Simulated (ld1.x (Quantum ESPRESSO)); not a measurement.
Building the PAW potential for Po (Z = 84) (BP86, scalar-relativistic).

```json
{"Element": "polonium", "Generator": "ld1.x (Quantum ESPRESSO) 7.5", "Type": "PAW", "Functional": "BP86", "Relativity": "scalar-relativistic", "Frozen core": "[Xe] 4f14", "Valence charge": "16", "Reference configuration": "5d10 6s2 6p4", "Partial waves": "6s (bound): rcut 1.40, rcutus 1.55 bohr; 6s channel at 3.3 Ry: rcut 1.40, rcutus 1.55 bohr; 6p (bound): rcut 0.90, rcutus 1.15 bohr; 6p channel at 0.1 Ry: rcut 0.90, rcutus 1.15 bohr; 5d (bound): rcut 2.00, rcutus 2.20 bohr; 5d channel at -0.8 Ry: rcut 2.00, rcutus 2.20 bohr", "Local potential": "all-electron potential smoothed inside 1.05 bohr (lloc = -2)", "Core correction": "a·sin(br)/r model core inside 0.55 bohr", "Augmentation charge": "PSQ, inside the norm-conserving radii"}
```

All-electron outer shells of the reference configuration (BP86, scalar-relativistic, ld1.x):

```tsv
shell	level (eV)	outermost node (bohr)	outermost maximum (bohr)
5s	-172.06	0.43	0.76
5p	-106.30	0.47	0.83
5d	-33.32	0.50	0.99
6s	-17.06	0.96	1.79
6p	-5.76	1.11	2.30
```

Problem. Does this generation succeed?

Solution. No. ld1.x (Quantum ESPRESSO) 7.5 stopped with "new_paw_hamiltonian: negative rho": the pseudo-density turned negative during the self-consistent test, most likely because a state had been found with a wrong node count and its wave set to zero before. Before that it printed "Warning: n=1, l=0 expected 0 nodes, found 1".

The run behind this lasted 0.9 s of wall time on one thread (processor not recorded).
